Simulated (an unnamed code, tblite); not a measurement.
Removing and adding an electron: Co octafluoroporphyrin (C20H4CoF8N4). The state is a doublet with charge 0. Geometry: PBE-D4/def2-SVP. The unnamed code, gas phase; energy differences of separate SCF runs; the oxidised species is a singlet (the triplet lies 0.41 eV higher at PBE0-D4/def2-SVP); the reduced species is a triplet (the singlet lies 0.45 eV higher at PBE0-D4/def2-SVP).

Cartesian coordinates in Å:
```
F 2.882 -4.436 1.298
C 1.869 -3.575 1.356
C 0.747 -3.603 2.138
F 0.374 -4.498 3.049
C -0.023 -2.427 1.800
C -1.233 -2.123 2.403
C -1.962 -0.991 2.073
N -1.613 -0.035 1.135
C -2.643 0.889 1.165
C -2.741 2.034 0.390
C -1.774 2.387 -0.537
N -0.614 1.686 -0.819
C 0.021 2.425 -1.803
C 1.229 2.118 -2.409
C 1.960 0.989 -2.076
N 1.614 0.037 -1.133
C 2.646 -0.885 -1.160
C 2.747 -2.028 -0.382
C 1.777 -2.383 0.543
N 0.615 -1.685 0.821
C 3.649 -0.507 -2.130
F 4.753 -1.211 -2.369
C 3.221 0.660 -2.701
F 3.797 1.399 -3.646
C -0.749 3.600 -2.141
F -0.379 4.492 -3.057
C -1.867 3.577 -1.352
F -2.878 4.440 -1.293
C -3.647 0.509 2.132
F -4.750 1.213 2.373
C -3.224 -0.662 2.698
F -3.802 -1.406 3.638
H -1.628 -2.802 3.169
H -3.617 2.683 0.514
H 1.621 2.794 -3.180
H 3.624 -2.677 -0.505
Co 0.001 0.001 0.001
```

The xTB rows come from tblite. Single mean-field runs in def2-SVP are fitted with def2-universal-jkfit. HOMO above LUMO, or a gap near zero within one spin, warns that the state may not be the lowest or that an electron is smeared out. The order of the spin states hangs on the level: the singlet lies 0.73 eV below the triplet at PBE-D4/def2-SVP, but 0.45 eV above it at PBE0-D4/def2-SVP. The singlet is doubtful at PBE0-D4/def2-SVP (restricted singlet with a triplet 0.45 eV lower at the same geometry).

| level | −HOMO (eV) | vertical IE (eV) | −LUMO (eV) | vertical EA (eV) | HOMO–LUMO gap (eV) | IE − EA (eV) | remarks |
| --- | --- | --- | --- | --- | --- | --- | --- |
| GFN1-xTB | – | 13.65 | – | 8.25 | – | 5.40 | – |
| GFN2-xTB | – | 12.95 | – | 7.67 | – | 5.27 | – |
| PBE-D4/def2-SVP | 5.42 | – | 3.36 | 1.62 | 2.06 | – | HOMO above zero (-1 triplet), gap within one spin near zero (-1 triplet), lower spin may lie lower (-1 triplet) |
| r2SCAN-D4/def2-SVP | 5.76 | – | 3.48 | 1.79 | 2.28 | – | – |
| PBE0-D4/def2-SVP | 6.40 | – | 3.05 | 1.88 | 3.35 | – | – |

Run but left out: PBE-D4/def2-SVP, r2SCAN-D4/def2-SVP (charge +1 singlet: an occupied level 0.21 to 0.58 eV above an empty one); PBE0-D4/def2-SVP (charge +1 singlet: restricted singlet whose occupied levels cross empty ones at other levels, untested at these).   A HOMO above zero means that the electron is unbound at that level or that self-interaction error raises the level; the energy of removing that electron tells which. HOMO and LUMO are the levels of the spin that leaves or enters (xTB has no such levels and no spin-polarisation term). Other spin states of the ions may lie lower, which would lower the ionisation energy or raise the affinity. Raw xTB energy differences between charge states are shifted by several eV; the methods need an empirical correction for them. Sets without diffuse functions give affinities that are too small.

Wall time of the runs with 37 atoms in the input: r2SCAN-D4/def2-SVP single point in the unnamed code (2 runs), 11 to 20 s each on one NVIDIA H100 GPU, with 2 threads; PBE-D4/def2-SVP single point in the unnamed code (2 runs), 17 to 18 s each on one NVIDIA H100 GPU, with 2 threads; PBE0-D4/def2-SVP single point in the unnamed code (2 runs), 13 to 33 s each on one NVIDIA H100 GPU, with 2 threads. They ran on 2 threads of AMD EPYC 7R13, plus one NVIDIA H100 GPU. Each time covers all that its run computed. The hosts and some GPUs were shared, and the unnamed code was a development build.
